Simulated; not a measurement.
Program: an electronic-structure code.

input.yaml

```yaml
crystal:
  periodic: [false, false, false]
  atoms:
    - { symbol: O, position_ang: [0.531756, 0.861975, -0.554866] }
    - { symbol: B, position_ang: [-0.164348, -0.158758, 0.025546] }
    - { symbol: O, position_ang: [0.325908, -0.834563, 1.095196] }
    - { symbol: Br, position_ang: [-1.908523, -0.698389, -0.659086] }
    - { symbol: H, position_ang: [0.057587, 1.252585, -1.309905] }
    - { symbol: H, position_ang: [1.199621, -0.48685, 1.356915] }
magnetization:
  spin_polarized: true
basis:
  gaussian: { orbitals: def2-SVP }
hamiltonian:
  xc: pbe
neb:
  order_check: false
  images: 9
  f_tol: 0.05
  max_iterations: 8
  final_atoms:
    - { symbol: H, position_ang: [-0.74485235, -1.155916, 0.66438846] }
    - { symbol: H, position_ang: [-0.0697213, 1.07332082, -1.21209883] }
    - { symbol: Br, position_ang: [-1.90985341, -1.11754169, -0.21525362] }
    - { symbol: O, position_ang: [1.05836942, -0.43171508, 1.19619164] }
    - { symbol: B, position_ang: [0.92852433, 0.36006823, 0.26325095] }
    - { symbol: O, position_ang: [0.7795343, 1.20778371, -0.7426786] }
  initial_path: idpp
```

Run as:

```bash
$ dft run input.yaml --threads 2 --pin off --max-ram 3072MiB --backend cpu --events-out ev --progress --plain --runs-dir out
```

Q: Does this input run?

A: The input was rejected before any iteration.

```
Error: 6 input errors — fix all and re-run
  1. invalid value for `neb.final_atoms`: atom 0 is H but atom 0 of crystal.atoms is O — the final endpoint must list the same atoms in the same order
  2. invalid value for `neb.final_atoms`: atom 1 is H but atom 1 of crystal.atoms is B — the final endpoint must list the same atoms in the same order
  3. invalid value for `neb.final_atoms`: atom 2 is Br but atom 2 of crystal.atoms is O — the final endpoint must list the same atoms in the same order
  4. invalid value for `neb.final_atoms`: atom 3 is O but atom 3 of crystal.atoms is Br — the final endpoint must list the same atoms in the same order
  5. invalid value for `neb.final_atoms`: atom 4 is B but atom 4 of crystal.atoms is H — the final endpoint must list the same atoms in the same order
  6. invalid value for `neb.final_atoms`: atom 5 is O but atom 5 of crystal.atoms is H — the final endpoint must list the same atoms in the same order
```

Cost: the PBE/def2-SVP path search behind this (6 atoms in its input) lasted 0.01 s of wall time on 2 threads of Intel Xeon 6975P-C (Granite Rapids). The host was shared, so the time is rough. The program was a development build.
